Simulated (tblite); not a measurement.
Level: GFN2-xTB in tblite, geometry and Hessian alike; calculated harmonic values, unscaled, isolated species. Errors from tens to a few hundred cm⁻¹ against measured bands are possible. Modes of hydrogen on silicon can be 10 to 20 % off. One conformer each. Thermal functions are those of the rigid rotor and harmonic oscillator, without mixing of conformers.

Problem. Order these by their zero-point energy, highest first (kcal/mol).
A. `CC[C@H](C#N)CN[SiH3]`
B. `C#C/C(=C/F)COCC`
C. `C#C[Si@]1(C)C[C@H](S[SiH3])C1`
D. `C=C/C=C(\CC)C(=O)F`
E. `COCCC([SiH3])[SiH3]`
F. `C=C(Cl)O[C@H](C)SCC`

Solution. E (102.0), A (100.1), F (98.5), C (96.4), D (88.5), B (87.3).

| SMILES | atoms | mass (u) | symmetry number | modes under 300 cm⁻¹ | ZPE (kcal/mol) | S translation (cal/(mol K)) | S rotation | S vibration | S | Cp |
| --- | --- | --- | --- | --- | --- | --- | --- | --- | --- | --- |
| COCCC([SiH3])[SiH3] | 21 | 134.06 | 1 | 9 | 102.0 | 38.6 | 28.1 | 20.6 | 87.3 | 31.8 |
| CC[C@H](C#N)CN[SiH3] | 20 | 128.08 | 1 | 9 | 100.1 | 38.5 | 28.7 | 23.4 | 90.5 | 30.9 |
| C=C(Cl)O[C@H](C)SCC | 20 | 166.02 | 1 | 9 | 98.5 | 39.3 | 29.1 | 26.8 | 95.2 | 33.2 |
| C#C[Si@]1(C)C[C@H](S[SiH3])C1 | 21 | 172.02 | 1 | 12 | 96.4 | 39.4 | 29.9 | 31.9 | 101.2 | 37.9 |
| C=C/C=C(\CC)C(=O)F | 18 | 128.06 | 1 | 8 | 88.5 | 38.5 | 28.3 | 19.9 | 86.7 | 28.2 |
| C#C/C(=C/F)COCC | 18 | 128.06 | 1 | 8 | 87.3 | 38.5 | 28.6 | 23.3 | 90.4 | 29.6 |

Entropies and Cp are for 200 K and 1 bar.

Time and hardware: 5 of the runs behind this (GFN2-xTB harmonic vibrations; inputs of 18 to 21 atoms) took 0.59 to 5.3 s of wall time each (median 1.3 s), on one thread of various Arm Neoverse and Intel Xeon processors. The hosts were shared with other jobs, which can slow a run.
